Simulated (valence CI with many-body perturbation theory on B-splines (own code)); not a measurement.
# E1 transitions of Mt LXXVII

Method: valence CI with perturbative core correlation (CI+MBPT): five valence electrons over a frozen Dirac-Fock core [Ar] 3d10, a basis of 9 s, 9 p, 8 d, 6 f, 3 g, 1 h functions for each j, with the one-electron correlation potential Σ1 (screened to all orders), the two-electron term Σ2, the three-electron term Σ3, Breit, model QED; selected single and double excitations, second order for the rest (own B-spline code, finite nucleus).

The last digits are not significant, and no measured levels were compared; by estimate large intervals hold to a few tenths of a per cent, small ones and those within an open d or f shell to about a per cent. Among the levels kept, up to 600 cm⁻¹ of a level comes from second order outside the variational space, and about a tenth of that is noise between levels of different J, which matters for small intervals.

Lines 101 to 150 of 239 in falling wavelength, among levels below 1589.6 eV, chosen from the strongest by gf and those to the six lowest levels. Wavelengths and rates use the calculated energies. Electric multipoles are in the length gauge, E1 and E2 with the static RPA response of the core. Weak lines are less certain than strong ones. Lines between different terms over intervals too small for the method are left out, as are lines whose strength nearly cancels. Where a level lies close to another of its J and parity, the split of strength between their lines is uncertain. The highest levels of a list are the least certain.

Levels are named by their leading jj configuration (3d3/2^4 stands for four electrons in 3d with j = 3/2), which in mixed levels can hold well under half, so a name can repeat and another be missing. Letters in brackets count levels of one name in rising energy.

```tsv
λ vac (Å)	Upper	Lower	A (s⁻¹)	S (a.u.) with core polarisation	S without
28.48	(4s^2 4p1/2 4d3/2 4d5/2) J=7/2 [a]	(4s^2 4p1/2 4p3/2 4d3/2) J=7/2	4.59e+11	4.18e-02	4.34e-02
28.45	(4s^2 4p1/2 4p3/2 4f5/2) J=5/2 [a]	(4s^2 4p1/2 4p3/2 4d3/2) J=5/2 [b]	9.91e+10	6.76e-03	7.02e-03
28.44	(4s^2 4p1/2 4p3/2 4f5/2) J=5/2 [b]	(4s^2 4p1/2 4p3/2 4d3/2) J=3/2 [b]	6.03e+10	4.11e-03	4.27e-03
28.42	(4s^2 4p1/2 4p3/2 4d5/2) J=3/2 [a]	(4s^2 4p1/2 4p3/2^2) J=5/2	1.36e+11	6.15e-03	6.39e-03
28.33	(4s^2 4p1/2 4p3/2 4f5/2) J=7/2 [b]	(4s^2 4p1/2 4p3/2 4d3/2) J=5/2 [b]	3.21e+10	2.88e-03	3.00e-03
28.28	(4s^2 4p1/2 4d3/2 4d5/2) J=5/2 [a]	(4s^2 4p1/2 4p3/2 4d3/2) J=7/2	6.30e+10	4.22e-03	4.39e-03
28.25	(4s^2 4p1/2 4d3/2 4d5/2) J=9/2	(4s^2 4p1/2 4p3/2 4d3/2) J=7/2	3.73e+11	4.15e-02	4.31e-02
28.21	(4s^2 4p1/2 4p3/2 4d5/2) J=5/2 [a]	(4s^2 4p1/2 4p3/2^2) J=5/2	8.95e+11	5.95e-02	6.18e-02
28.15	(4s^2 4p1/2 4p3/2 4f5/2) J=5/2 [b]	(4s^2 4p1/2 4p3/2 4d3/2) J=5/2 [b]	4.36e+11	2.88e-02	2.99e-02
27.88	(4s^2 4p1/2 4d3/2 4d5/2) J=7/2 [a]	(4s^2 4p1/2 4p3/2 4d3/2) J=5/2 [a]	5.03e+11	4.30e-02	4.47e-02
27.85	(4s^2 4p1/2 4p3/2 4d5/2) J=3/2 [a]	(4s^2 4p1/2 4p3/2^2) J=3/2	1.18e+12	5.05e-02	5.24e-02
27.80	(4s^2 4p1/2 4d3/2 4d5/2) J=5/2 [a]	(4s^2 4p1/2 4p3/2 4d3/2) J=3/2 [a]	4.19e+11	2.67e-02	2.77e-02
27.80	(4s 4p1/2^2 4p3/2 4d5/2) J=5/2 [a]	(4s 4p1/2^2 4p3/2^2) J=5/2	1.28e+12	8.12e-02	8.43e-02
27.79	(4s^2 4p1/2 4p3/2 4f5/2) J=3/2 [b]	(4s^2 4p1/2 4p3/2 4d3/2) J=3/2 [b]	9.24e+11	3.92e-02	4.06e-02
27.75	(4s 4p1/2^2 4p3/2 4d5/2) J=1/2	(4s 4p1/2^2 4p3/2^2) J=3/2	1.62e+11	3.41e-03	3.54e-03
27.69	(4s^2 4p1/2 4d3/2 4d5/2) J=5/2 [a]	(4s^2 4p1/2 4p3/2 4d3/2) J=5/2 [a]	9.26e+11	5.82e-02	6.04e-02
27.66	(4s 4p1/2^2 4p3/2 4d5/2) J=1/2	(4s 4p1/2^2 4p3/2^2) J=1/2	1.94e+12	4.05e-02	4.20e-02
27.64	(4s^2 4p1/2 4p3/2 4d5/2) J=5/2 [a]	(4s^2 4p1/2 4p3/2^2) J=3/2	3.41e+11	2.13e-02	2.21e-02
27.63	(4s^2 4p1/2^2 4d5/2) J=5/2	(4s^2 4p1/2^2 4p3/2) J=3/2	1.83e+12	1.14e-01	1.18e-01
27.54	(4s 4p1/2^2 4p3/2 4d5/2) J=3/2 [b]	(4s 4p1/2^2 4p3/2^2) J=3/2	2.36e+11	9.74e-03	1.01e-02
27.50	(4s^2 4p1/2 4p3/2 4d5/2) J=3/2 [b]	(4s^2 4p1/2 4p3/2^2) J=1/2	1.84e+12	7.54e-02	7.83e-02
27.47	(4s^2 4p1/2 4d3/2 4d5/2) J=3/2 [a]	(4s^2 4p1/2 4p3/2 4d3/2) J=1/2 [a]	4.63e+11	1.89e-02	1.97e-02
27.46	(4s^2 4p1/2 4d3/2 4d5/2) J=3/2 [a]	(4s^2 4p1/2 4p3/2 4d3/2) J=3/2 [a]	1.24e+12	5.06e-02	5.26e-02
27.45	(4s^2 4p1/2 4d3/2 4d5/2) J=5/2 [b]	(4s^2 4p1/2 4p3/2 4d3/2) J=3/2 [b]	2.23e+12	1.37e-01	1.42e-01
27.45	(4s^2 4p1/2 4p3/2 4f5/2) J=1/2	(4s^2 4p1/2 4p3/2 4d3/2) J=1/2 [b]	9.38e+11	1.91e-02	1.99e-02
27.45	(4s^2 4p1/2 4d3/2 4d5/2) J=3/2 [b]	(4s^2 4p1/2 4p3/2 4d3/2) J=1/2 [b]	1.82e+12	7.42e-02	7.71e-02
27.44	(4s 4p1/2^2 4p3/2 4d5/2) J=3/2 [b]	(4s 4p1/2^2 4p3/2^2) J=1/2	1.52e+12	6.22e-02	6.46e-02
27.38	(4s^2 4p1/2 4p3/2 4d5/2) J=1/2	(4s^2 4p1/2 4p3/2^2) J=1/2	2.27e+12	4.60e-02	4.78e-02
27.38	(4s^2 4p1/2 4p3/2 4f5/2) J=1/2	(4s^2 4p1/2 4p3/2 4d3/2) J=3/2 [b]	2.06e+11	4.17e-03	4.33e-03
27.35	(4s^2 4p1/2 4d3/2 4d5/2) J=3/2 [a]	(4s^2 4p1/2 4p3/2 4d3/2) J=5/2 [a]	2.34e+11	9.45e-03	9.83e-03
27.31	(4s 4p1/2^2 4p3/2 4d5/2) J=7/2 [a]	(4s 4p1/2^2 4p3/2^2) J=5/2	1.79e+12	1.44e-01	1.50e-01
27.30	(4s^2 4p1/2 4d3/2 4d5/2) J=1/2	(4s^2 4p1/2 4p3/2 4d3/2) J=1/2 [a]	1.74e+12	3.49e-02	3.62e-02
27.30	(4s^2 4p1/2 4d3/2 4d5/2) J=1/2	(4s^2 4p1/2 4p3/2 4d3/2) J=3/2 [a]	4.76e+11	9.55e-03	9.92e-03
27.28	(4s 4p1/2^2 4p3/2 4d5/2) J=5/2 [b]	(4s 4p1/2^2 4p3/2^2) J=3/2	3.02e+12	1.82e-01	1.88e-01
27.28	(4s^2 4p1/2 4p3/2 4d5/2) J=5/2 [b]	(4s^2 4p1/2 4p3/2^2) J=5/2	5.76e+11	3.46e-02	3.60e-02
27.14	(4s 4p1/2^2 4p3/2 4d5/2) J=3/2 [a]	(4s 4p1/2^2 4p3/2^2) J=5/2	2.72e+11	1.07e-02	1.11e-02
27.11	(4s^2 4p1/2 4d3/2 4d5/2) J=3/2 [b]	(4s^2 4p1/2 4p3/2 4d3/2) J=5/2 [b]	7.56e+10	2.98e-03	3.09e-03
27.07	(4s^2 4p1/2 4p3/2 4d5/2) J=7/2 [b]	(4s^2 4p1/2 4p3/2^2) J=5/2	3.19e+12	2.50e-01	2.59e-01
26.81	(4s^2 4p1/2 4p3/2 4d5/2) J=3/2 [b]	(4s^2 4p1/2 4p3/2^2) J=5/2	2.42e+11	9.22e-03	9.58e-03
26.75	(4s^2 4p1/2 4p3/2 4d5/2) J=5/2 [b]	(4s^2 4p1/2 4p3/2^2) J=3/2	3.26e+12	1.84e-01	1.92e-01
26.74	(4s^2 4p1/2 4p3/2 4f5/2) J=7/2 [b]	(4s^2 4p1/2 4p3/2 4d3/2) J=7/2	9.44e+10	7.13e-03	7.40e-03
26.68	(4s 4p1/2^2 4p3/2 4d5/2) J=7/2 [b]	(4s 4p1/2^2 4p3/2^2) J=5/2	1.26e+12	9.42e-02	9.78e-02
26.61	(4s^2 4p1/2 4d3/2 4d5/2) J=7/2 [b]	(4s^2 4p1/2 4p3/2 4d3/2) J=5/2 [b]	3.07e+12	2.28e-01	2.37e-01
26.49	(4s^2 4p1/2^2 4f5/2) J=5/2	(4s^2 4p1/2^2 4d3/2) J=3/2	1.38e+12	7.62e-02	7.91e-02
26.42	(4s^2 4p1/2 4p3/2 4f5/2) J=5/2 [a]	(4s^2 4p1/2 4p3/2 4d3/2) J=3/2 [a]	1.76e+12	9.60e-02	9.96e-02
26.31	(4s^2 4p1/2 4p3/2 4f5/2) J=7/2 [a]	(4s^2 4p1/2 4p3/2 4d3/2) J=5/2 [a]	2.24e+12	1.61e-01	1.67e-01
26.29	(4s^2 4p1/2 4p3/2 4d5/2) J=3/2 [b]	(4s^2 4p1/2 4p3/2^2) J=3/2	8.39e+08	3.01e-05	3.12e-05
26.28	(4s^2 4p1/2 4p3/2 4f5/2) J=3/2 [a]	(4s^2 4p1/2 4p3/2 4d3/2) J=1/2 [a]	1.32e+12	4.73e-02	4.91e-02
26.27	(4s^2 4p1/2 4p3/2 4f5/2) J=3/2 [a]	(4s^2 4p1/2 4p3/2 4d3/2) J=3/2 [a]	1.39e+11	4.99e-03	5.18e-03
26.19	(4s^2 4p1/2 4p3/2 4d5/2) J=1/2	(4s^2 4p1/2 4p3/2^2) J=3/2	2.29e+11	4.06e-03	4.22e-03
```

Time and hardware: the calculation behind this took 6.3 min on one thread of Intel Xeon Platinum 8375C (Ice Lake). The host was shared, so the time is rough.
